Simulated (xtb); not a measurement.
C2H7S (SMILES C[SH+]C), charge +1, singlet, at a GFN2-xTB geometry; GFN2-xTB (xtb).

Starting point, a job that works:

Input for xtb:
```
$ xtb mol.xyz --gfn 2 --chrg 1 --uhf 0 --json

# file mol.xyz
10

C     -0.11110787     1.39730467    -0.53138148
S      0.19691423     0.00535497     0.59144365
C     -0.09779125    -1.40608199    -0.51043303
H     -0.14836913     2.30887968     0.05988448
H      0.72614240     1.46099414    -1.22229824
H     -1.04014948     1.26328669    -1.07668782
H     -0.12643319    -2.30903220     0.09439206
H     -1.02802536    -1.28905959    -1.05761529
H      0.74007530    -1.47213292    -1.20038030
H     -1.02047342     0.00404859     1.19049374
```

It converges to -10.62945 Eh.

Edit:
```diff
-$ xtb mol.xyz --gfn 2 --chrg 1 --uhf 0 --json
+$ xtb mol.xyz --gfn 2 --chrg 1 --uhf 0 --alpb chl3 --json
```

**Question.** What does the program do after this edit?

**Answer.** The solvent name is misspelt. The program stops before any SCF cycle: `-1- solv_model_loadInternalParam: solvent: 'chl3' is not parametrized`.

Edit:
```diff
 # file mol.xyz
-10
+11
```

**Question.** What happens when this is run?

**Answer.** The first line of the XYZ file counts one atom too many. The program stops before any SCF cycle: `-1- Error: Atom number missmatch in xyz file`.

Edit:
```diff
 10
-
```

**Question.** What happens when this is run?

**Answer.** The XYZ file lacks its comment line. The program stops before any SCF cycle: `-1- Error: Atom number missmatch in xyz file`.

Edit:
```diff
-H      0.74007530    -1.47213292    -1.20038030
+H     0.74007530   -1.47213292
```

**Question.** What happens when this is run?

**Answer.** The z coordinate of atom 9 was lost. The program stops before any SCF cycle: `-1- Error: Could not parse coordinates from xyz file`.
